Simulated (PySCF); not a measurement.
## A series of related molecules

Theory: PySCF 2.14.0, TDDFT CAM-B3LYP/aug-cc-pVDZ excited states, vertical, gas phase. Geometry: PBE0-D3(BJ)/def2-SVP.

Each molecule in one low-energy conformer.

The calculation is non-relativistic, which matters for the atoms heavier than Zn.

**Question.** How does the largest two-photon cross section among the few lowest singlets (linear parallel light, single beam, Lorentzian half width 0.1 eV, states within 0.08 eV summed) change along this series?
- FC=C=C=C=C(F)[SiH3] (H replaced by SiH3)
- CB(C)C(F)=C=C=C=CF (H replaced by B(CH3)2)
- CSC(F)=C=C=C=CF (H replaced by SCH3)
- N#CC(F)=C=C=C=CF (H replaced by CN)
- C[Se]C(F)=C=C=C=CF (H replaced by SeCH3)
- CC(F)=C=C=C=CF (H replaced by CH3)
- FC=C=C=C=C(F)C(F)(F)F (H replaced by CF3)

**Answer.** 
| molecule | S1 (eV) | f(S1) | largest σ (GM) | at photon λ (nm) |
| --- | --- | --- | --- | --- |
| FC=C=C=C=C(F)[SiH3] | 3.51 | 0.001 | 1.2 | 396 |
| CB(C)C(F)=C=C=C=CF | 3.16 | 0.000 | 3.1 | 454 |
| CSC(F)=C=C=C=CF | 3.12 | 0.000 | 2.8 | 459 |
| N#CC(F)=C=C=C=CF | 3.36 | 0.000 | 0.2 | 557 |
| C[Se]C(F)=C=C=C=CF | 3.08 | 0.000 | 3.8 | 476 |
| CC(F)=C=C=C=CF | 3.64 | 0.000 | 1.5 | 398 |
| FC=C=C=C=C(F)C(F)(F)F | 3.58 | 0.000 | 1.2 | 369 |

The largest two-photon cross section among the few lowest singlets (linear parallel light, single beam, Lorentzian half width 0.1 eV, states within 0.08 eV summed) is lowest for N#CC(F)=C=C=C=CF and highest for C[Se]C(F)=C=C=C=CF.

Cost: 7 timed runs behind this (inputs of 10 to 17 atoms) took 29 s to 1.7 min of wall time each (median 83 s), on one thread of various AMD EPYC, Arm Neoverse and Intel Xeon processors. The hosts were shared, so the times are rough.
